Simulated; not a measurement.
```xyz
9

C     0.4874   -0.5823    0.9893
N     0.4727    0.1240   -0.2725
Si   -0.8391    0.2277   -1.3588
Cl   -2.5130    0.9298   -0.3534
H     0.9927    0.0071    1.7598
H    -0.5374   -0.7467    1.3268
H     0.9807   -1.5584    0.9223
H     1.3852    0.3703   -0.6245
H    -0.4292    1.2285   -2.3890
```

The species carries charge 0 and has multiplicity 2.

**Question.** List the PBE0/def2-TZVPP orbital energies in eV. (Estimate.)

**Answer.** The program gave: α occupied: -2767.11, -1803.56, -391.59, -279.07, -258.96, -197.25, -197.11, -197.10, -145.75, -100.46, -100.41, -100.36, -25.18, -22.82, -19.14, -15.21, -13.71, -12.47, -12.08, -10.73, -10.45, -9.65, -9.08, -7.99, -5.61. α empty: 0.49, 0.58, 1.73, 2.09, 2.40, 3.32, 3.47, 3.72. β occupied: -2767.09, -1803.48, -391.49, -279.07, -258.94, -197.19, -197.09, -197.07, -145.63, -100.35, -100.29, -100.20, -24.99, -22.68, -19.09, -14.95, -13.56, -12.35, -11.91, -10.57, -10.26, -9.35, -8.99, -7.49. β empty: -2.06, 0.77, 0.95, 1.88, 2.38, 2.64, 3.35, 3.57. ⟨S²⟩ = 0.753.
